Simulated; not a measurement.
The mendelevium ion Md2+, 99 electrons, occupied as [Rn] 5f12 7p1 (not the ground configuration). All-electron calculation, scalar-relativistic Kohn-Sham, BLYP, spin-polarised, spherical densities, finite nucleus; open shells are filled with parallel spins first (spin-orbit coupling, left out, can overturn this in heavy ions); Fermi nuclear charge, rms radius 5.89 fm (estimated from 0.836 A^(1/3) + 0.57 fm). Program: a radial shooting solver on a logarithmic mesh with Libxc functionals.

Unscreened Slater integrals over Kohn-Sham orbitals (hartree). They are taken over the spin-up orbitals.

| integral | value |
|---|---|
| F0(7p,7p) | 0.22804 |
| F2(7p,7p) | 0.12713 |
| F0(7p,5f) | 0.29348 |
| F2(7p,5f) | 0.049195 |
| G2(7p,5f) | 0.013169 |
| G4(7p,5f) | 0.011765 |
| F0(7p,6p) | 0.28408 |
| F2(7p,6p) | 0.072344 |
| G0(7p,6p) | 0.013217 |
| G2(7p,6p) | 0.018425 |
| F0(7p,6s) | 0.29024 |
| G1(7p,6s) | 0.024449 |
| F0(5f,5f) | 0.88219 |
| F2(5f,5f) | 0.43708 |
| F4(5f,5f) | 0.28551 |
| F6(5f,5f) | 0.20975 |
| F0(5f,6p) | 0.67366 |
| F2(5f,6p) | 0.28812 |
| G2(5f,6p) | 0.17877 |
| G4(5f,6p) | 0.13313 |
| F0(5f,6s) | 0.79050 |
| G3(5f,6s) | 0.23848 |
| F0(6p,6p) | 0.58789 |
| F2(6p,6p) | 0.32132 |
| F0(6p,6s) | 0.64760 |
| G1(6p,6s) | 0.39228 |
| F0(6s,6s) | 0.74017 |

Derived for the open shells (J is the average intra-shell exchange parameter used in DFT+U). 5f: F4/F2 = 0.653, F6/F2 = 0.480, J = (286 F2 + 195 F4 + 250 F6)/6435 = 0.03623 hartree. 7p: J = F2/5 = 0.02543 hartree.

Time and hardware: the run behind this took 0.3 s on one thread (processor not recorded).
